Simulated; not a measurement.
`C[S][Mg][S]C` → 2 C• + 6 H• + Mg (atom) + 2 S•  (atomization)

Gas-phase electronic energies from the program, PBE0-D4/def2-TZVP geometries. CCSD(T)/CBS is the MP2 limit (def2-TZVPP, def2-QZVPP) plus CCSD(T) − MP2 in def2-TZVPP, frozen cores. This one scheme is used for every species, atoms too. Functionals use def2-TZVPP. B3LYP here is the variant with VWN-RPA as its local correlation; programs differ in this. No spin–orbit coupling; open shells (•) take unrestricted orbitals. Spin–orbit coupling would lower the free atoms: a little for C, S. For Mg outer-core shells are correlated without core-valence functions, so the limit isn't a true one: a few kJ/mol of doubt a bond, and 10 to 20 or more in all where bonds break to atoms. One conformer a species, not always the lowest.

Task: What is ΔE at CCSD(T)/CBS? (An estimate is asked.)

Result: Computed: +3702.6 kJ/mol.

Task: What do these levels give: BLYP-D4, B97M-V, PBE0-D4, ωB97X-V, B3LYP, r2SCAN0, BHLYP, CAM-B3LYP, MP2/def2-TZVPP, SCS-MP2/def2-TZVPP, CCSD/def2-TZVPP, MP2/def2-QZVPP? (Estimate.)

Result: Computed: BLYP-D4 3654.8, B97M-V 3715.1, PBE0-D4 3705.9, ωB97X-V 3708.9, B3LYP 3642.0, r2SCAN0 3668.9, BHLYP 3562.9, CAM-B3LYP 3662.4, MP2/def2-TZVPP 3632.2, SCS-MP2/def2-TZVPP 3617.7, CCSD/def2-TZVPP 3528.5, MP2/def2-QZVPP 3702.7 kJ/mol.

Task: What do rigid-rotor, harmonic-oscillator terms from PBE0-D4/def2-TZVP frequencies (298.15 K, 1 bar) make of the CCSD(T)/CBS value? (Best estimate.)

Result: The calculation gave: ΔZPE = -203.9 kJ/mol, ΔH = +3540.3 kJ/mol, ΔS = 1080 J/(mol·K), ΔG = +3218.3 kJ/mol. Open shells count their whole term as degenerate. Modes under 50 cm⁻¹ make the entropy rough.

Largest T1 diagnostic among the species: 0.010.

At CCSD(T), def2-SVP lies −237.0 kJ/mol from the extrapolated value and def2-TZVPP −119.6 kJ/mol: correlation converges slowly with the basis, and small sets miss more of it in the bonded molecule than in its fragments. From r2SCAN to r2SCAN0 (25 % exact exchange), in def2-TZVPP and without D4, ΔE moves by −46.0 kJ/mol: exact exchange takes away binding that semilocal exchange gives to molecules. In def2-TZVPP, CCSD(T) changes the Hartree–Fock value by +865.8 kJ/mol (the triples alone add +54.5 kJ/mol) and MP2 changes it by +915.0 kJ/mol; breaking electron pairs costs correlation energy, which Hartree–Fock lacks.

For atomizations the MP2-based limit and the directly extrapolated one differ by several kJ/mol either way, and by 10 to 25 for some Ge, Se and Sn compounds, so smaller differences from it don't rank the levels.

Wall times of runs on species here (11 atoms): BLYP-D4/def2-TZVPP single point, 1.4 s; CCSD(T)/def2-SVP single point, 3.5 s; B97M-V/def2-TZVPP single point, 5 s; MP2/def2-QZVPP single point, 15 s; CCSD(T)/def2-TZVPP single point, 58 s; PBE0-D4/def2-TZVP vibrational analysis, 94 s. They ran on 4 threads of Intel Xeon 6975P-C. The hosts were shared, so the times are rough. The program was a development build.
